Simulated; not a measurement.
One elementary step

Start structure (C2H6O2Si, singlet), relaxed at PBE0-D4/def2-TZVP:

```csv
atom,x (Å),y (Å),z (Å)
Si1,-0.8775,-0.8856,-0.7127
C2,0.7104,-0.9814,0.2726
H3,-1.9362,-1.7238,-0.0894
H4,-0.6621,-1.3577,-2.1063
H5,-1.3753,0.5165,-0.7727
O6,0.9499,2.6570,-0.3078
C7,0.3394,2.4827,0.6592
O8,-0.2669,2.3089,1.6288
H9,1.0734,-2.0106,0.3159
H10,1.4906,-0.3690,-0.1852
H11,0.5543,-0.6368,1.2974
```

The step: CH₆Si ([CH3][SiH3]) + CO₂ → C₂H₆O₂Si (CC(=O)O[SiH3]); bonds formed: Si1–O6, C2–C7; bonds broken: Si1–C2. Basis: def2-TZVPP and def2-QZVPP; cores frozen in the correlated methods. Extrapolation: Hartree–Fock as exp(−7.88 √X), correlation as X^−2.97. Energies below are by CCSD(T) at an estimated basis limit (MP2 extrapolated from triple and quadruple zeta, plus CCSD(T) − MP2 in triple zeta).

**Question.** What are the electronic barrier and the energy of the step, from the start structure to the end structure? (Judge from chemistry; the value comes from the calculation.)

**Answer.** The calculation gives: Barrier 266.4 kJ/mol; step energy -31.2 kJ/mol (downhill); reverse barrier, their difference, 297.6 kJ/mol. Barrier and step energy count from the start structure, the reverse barrier from the end structure.

The saddle point: One imaginary mode of 595i cm⁻¹.
```tsv
pair	start (Å)	saddle (Å)	end (Å)
Si1–O6	4.01	2.01	1.66
C2–C7	3.51	1.90	1.50
Si1–C2	1.87	2.13	3.10
```

Zero-point energy (harmonic, PBE0-D4): ZPE is 192.8 kJ/mol at the start and 195.6 kJ/mol at the saddle, so the barrier goes from 266.4 to 269.2 kJ/mol.

No T1 diagnostic of these runs exceeds 0.017.

Labels in which every atom is bracketed show which atoms are joined, not bond orders.

For scale, one of the runs: CCSD(T)/def2-TZVPP, 250 basis functions, launched by `dft run in.yaml --threads 4 --pin off --events-out ev --progress --plain --max-ram 9574MiB`. The run took 3 min on 4 CPU threads of an Arm Neoverse V1 (shared host), with 5.5 GiB of host memory at its peak.
